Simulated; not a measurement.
All-electron atom: the bohrium ion Bh4+ in [Rn] 5f14 6d2 6f1 (not the ground configuration).

Calculated with a radial shooting solver on a logarithmic mesh with Libxc functionals: scalar-relativistic Kohn-Sham, PBE, spin-polarised, spherical densities, point nucleus; open shells are filled with parallel spins first (spin-orbit coupling, left out, can overturn this in heavy ions).

Energy parts (Ry):
| part | energy |
|---|---|
| total | -83129.8617 |
| kinetic | 107302.7153 |
| electron-nucleus | -218837.7670 |
| Hartree | 29654.9607 |
| exchange-correlation | -1249.7708 |

Orbitals (lengths in bohr, moments of r in powers of bohr; <r^-3> diverges for s and p1/2):
orbital,occ.,eigenvalue (Ry),<r^4>,<r>,<r^-3>
1s up,1,-12556.71,8.163e-08,0.01062,-
1s down,1,-12556.71,8.163e-08,0.01062,-
2s up,1,-2502.859,0.00001027,0.04463,-
2s down,1,-2502.855,0.00001027,0.04463,-
2p up,3,-1929.586,0.00001161,0.04412,93470
2p down,3,-1929.582,0.00001161,0.04412,93470
3s up,1,-663.9370,0.0003642,0.1161,-
3s down,1,-663.9349,0.0003642,0.1161,-
3p up,3,-510.1507,0.0005121,0.1247,24120
3p down,3,-510.1486,0.0005121,0.1247,24120
3d up,5,-409.7124,0.0004077,0.1146,2256
3d down,5,-409.7087,0.0004077,0.1146,2256
4s up,1,-186.7521,0.006889,0.2482,-
4s down,1,-186.7481,0.006889,0.2482,-
4p up,3,-137.0039,0.01077,0.2757,6853
4p down,3,-137.0004,0.01077,0.2757,6853
4d up,5,-98.73263,0.01312,0.2847,600.3
4d down,5,-98.72831,0.01312,0.2847,600.3
4f up,7,-61.83963,0.01240,0.2720,140.3
4f down,7,-61.83532,0.01240,0.2720,140.3
5s up,1,-48.42563,0.1044,0.4952,-
5s down,1,-48.41489,0.1044,0.4952,-
5p up,3,-32.16139,0.1872,0.5697,1878
5p down,3,-32.15199,0.1872,0.5697,1877
5d up,5,-18.57385,0.3375,0.6490,142.0
5d down,5,-18.56472,0.3366,0.6489,142.0
5f up,7,-6.11969,1.138,0.8261,21.62
5f down,7,-6.09527,1.102,0.8219,21.77
6s up,1,-10.68667,2.086,1.045,-
6s down,1,-10.63719,2.047,1.041,-
6p up,3,-6.61708,5.176,1.303,336.2
6p down,3,-6.51650,5.040,1.294,343.9
6d up,2,-3.43234,19.16,1.777,16.13
6d down,0,-3.28196,18.76,1.767,16.57
6f up,1,-1.47068,209.8,3.230,0.9889

The highest occupied level is 6f up at -20.010 eV. The configuration is held as typed, so some empty levels lie below it. Spin moment in Bohr magnetons: 3. Summed over all electrons, <r^2> = 54.37 bohr^2, which gives a Langevin (diamagnetic) susceptibility term of -43.1 x 10^-6 cm^3/mol. The density falls to 0.001 e/bohr^3 at r = 4.15 bohr.

Run time: the run behind this took 0.42 s (wall time) on one thread (processor not recorded).
